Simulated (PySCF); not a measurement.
**Ionisation energy of Es(80+) by level of theory**

Es(80+) [Ar] 3d1 (2D) → Es(81+) [Ar] (1S), as a difference of total energies. Calculation: PySCF 2.14, in an even-tempered Gaussian basis (16 s from 29 bohr⁻², ratio 2.5; 13 p from 37 bohr⁻², ratio 2.5; 7 d from 37 bohr⁻², ratio 2.5; 4 f from 130 bohr⁻², ratio 2.7; 3 g from 200 bohr⁻², ratio 2.7); the spin-free X2C one-electron Hamiltonian (Gaussian nucleus). Correlated levels: outer shells: [Ne] frozen; virtual orbitals above 40 to 60 times the deepest correlated orbital energy dropped. The calculations carry no spin-orbit coupling.

```
                method  ionisation energy (eV)
                   UHF                 10839.8
                   LDA                 10839.0
                   PBE                 10842.0
                  PBE0                 10841.8
                r2SCAN                 10843.1
                 B97-3                 10841.4
             BHandHLYP                 10842.2
    MP2 (outer shells)                 10839.6
SCS-MP2 (outer shells)                 10839.6
```

A first-order spin-orbit estimate (lowest level to lowest level, LS coupling) adds 176.7 eV.

Breit and QED terms and the two-electron picture change are absent.

First order in ζ underestimates the shift of j = l − 1/2 levels at high Z.

For comparison: 11010 ± 150 eV (theoretical estimate listed by NIST; NIST Atomic Spectra Database, ionization energies).
